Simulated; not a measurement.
```yaml
crystal:
  periodic: [false, false, false]
  atoms:
    - {symbol: Ga, position_ang: [1.352703, -0.703892, -1.027326]}
    - {symbol: Ga, position_ang: [-0.057467, -0.633729, 1.498905]}
    - {symbol: Ga, position_ang: [-1.289351, 1.176568, -0.335039]}
    - {symbol: O, position_ang: [1.854433, -2.421204, -1.285641]}
    - {symbol: O, position_ang: [-3.082360, 1.311848, -0.511272]}
    - {symbol: O, position_ang: [-0.210079, 2.384268, -1.168939]}
    - {symbol: O, position_ang: [-0.478525, -0.553168, -0.357707]}
    - {symbol: O, position_ang: [-0.612770, -1.687463, 2.840219]}
    - {symbol: O, position_ang: [1.829857, 0.679994, -2.059165]}
    - {symbol: O, position_ang: [1.769896, -0.550061, 0.961466]}
    - {symbol: O, position_ang: [-0.756597, 1.143281, 1.607107]}
    - {symbol: H, position_ang: [2.072619, -2.581888, -2.221298]}
    - {symbol: H, position_ang: [-3.485897, 0.430925, -0.624939]}
    - {symbol: H, position_ang: [-0.717730, 2.972623, -1.757437]}
    - {symbol: H, position_ang: [-0.456334, -2.633311, 2.662252]}
    - {symbol: H, position_ang: [1.218251, 1.433726, -1.853558]}
    - {symbol: H, position_ang: [2.429588, -1.170870, 1.322566]}
    - {symbol: H, position_ang: [-1.380266, 1.402362, 2.309809]}
basis:
  gaussian: {orbitals: def2-TZVP}
magnetization: {spin_polarized: true, initial_magnetization: 2}
hamiltonian: {xc: pbe0, dispersion: d4}
scf: {omitted_lower_state_checks: [starts]}
output: {orbitals: {seedname: orbitals}}
```

```sh
$ dft run in.yaml --threads 4 --pin off --events-out ev --progress --plain --max-ram 6963MiB
```

(1) Does this run fit into the memory that it is given?

Answers

(1) No. It has 434 basis functions, and the program plans for 8 GiB where 7 GiB are given.

Timing: the PBE0-D4/def2-TZVP single point behind this (18 atoms in its input) lasted 8 s of wall time on 4 threads of Arm Neoverse V1. The host was shared, so the time is rough. The program was a development build.
